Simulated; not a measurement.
Reactions of C3H3NO, SMILES `CC(=O)C#N`.

Computed with an electronic-structure code on PBE0-D4/def2-TZVP structures; ΔE is electronic, products minus reactants. CCSD(T)/CBS is the MP2 limit (def2-TZVPP, def2-QZVPP) plus CCSD(T) − MP2 in def2-TZVPP, frozen cores. This one scheme is used for every species. DFT in def2-TZVPP. B3LYP here is the variant with VWN-RPA as its local correlation; programs differ in this. For Ga, Se outer-core shells are correlated without core-valence functions, which leaves a few kJ/mol of doubt a bond. Scalar relativity is left out up to krypton. Each species was taken in one conformer, which may not be the lowest.

```
                                               reaction  CCSD(T)/CBS(def2) (kJ/mol)
   `CC(=O)C#N` + `[OH][GaH2]` → `N#C[O][GaH2]` + `CC=O`                          37
        `CC(=O)C#N` + `CO[Si]O` → `CO[Si]OC` + `N#CC=O`                           ?
`CC(=O)C#N` + `CCC(C)(C)O` → `CCC(C)(C)OC(C)=O` + `C#N`                           ?
          `CC(=O)C#N` + `O[SiH]` → `CO[SiH]` + `N#CC=O`                          90
           `CC(=O)C#N` + `C[SeH]` → `C[Se]C#N` + `CC=O`                           1
        `CC(=O)C#N` + `CB(O)F` → `CB(F)OC(C)=O` + `C#N`                         -17
```

Fill in the missing values. (Estimate.)

The program gave: `CC(=O)C#N` + `CO[Si]O` → `CO[Si]OC` + `N#CC=O`: +108.3 kJ/mol; `CC(=O)C#N` + `CCC(C)(C)O` → `CCC(C)(C)OC(C)=O` + `C#N`: -57.0 kJ/mol.

Largest T1 diagnostic: 0.016, for `O[SiH]`.

Wall times of runs on species here (3 to 23 atoms): PBE0-D4/def2-TZVPP single point (16 runs), 0.3 to 23 s each on 2 to 5 threads, plus one NVIDIA H100 GPU for 3 of the runs; PBE0-D4/def2-TZVP vibrational analysis (13 runs), 3.6 s to 2.4 min each on 2 to 4 threads, plus one NVIDIA H100 GPU for one of the runs. They ran on various AMD EPYC and Arm Neoverse processors (where recorded). Some hosts and some GPUs were shared, so the times are rough. The program was a development build.
